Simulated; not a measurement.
Consider the formal exchange of groups at a C–C bond: `CCCCCCCS` + `CCCCCC` → `CCCCCCCCCCCC` + CH₃SH.

Isolated molecules relaxed with PBE0-D4/def2-TZVP; ΔE leaves out vibrations. CCSD(T)/CBS adds triple-zeta CCSD(T) − MP2 to the extrapolated MP2 energy (def2 sets, frozen cores). This one scheme is used for every species. One conformer a species, not always the lowest.

| species | CCSD/CBS(def2) energy (Eh) |
| --- | --- |
| `CCCCCCCS` | -673.73307 |
| `CCCCCC` | -236.71796 |
| `CCCCCCCCCCCC` | -472.23602 |
| CH₃SH | -438.21275 |

(1) Work out ΔE.

Largest T1 diagnostic among the species: 0.009.

Answers

(1) ΔE = (-472.23602) + (-438.21275) − (-673.73307) − (-236.71796) = 0.00226 Eh = +5.9 kJ/mol. CCSD(T)/CBS gives +4.9 kJ/mol.

In def2-TZVPP, CCSD(T) changes the Hartree–Fock value by −9.7 kJ/mol (the triples alone add −1.1 kJ/mol) and MP2 changes it by −8.4 kJ/mol. The D4 term adds −7.9 kJ/mol with B3LYP and −6.4 kJ/mol with PBE0; it sums over pairs of atoms, weighted by their polarisabilities, and B3LYP, whose exchange is more repulsive, gets the larger term.

B3LYP here is the variant with VWN-RPA as its local correlation; programs differ in this.

Wall-clock times of runs on species here: PBE0-D4/def2-TZVP relaxation (4 runs), 2.7 to 40 s each. They ran on 2 to 11 threads of AMD EPYC 7R13 or Intel Xeon 6975P-C, plus one NVIDIA H100 GPU for 3 of the runs. Shared hosts and GPUs; development build.
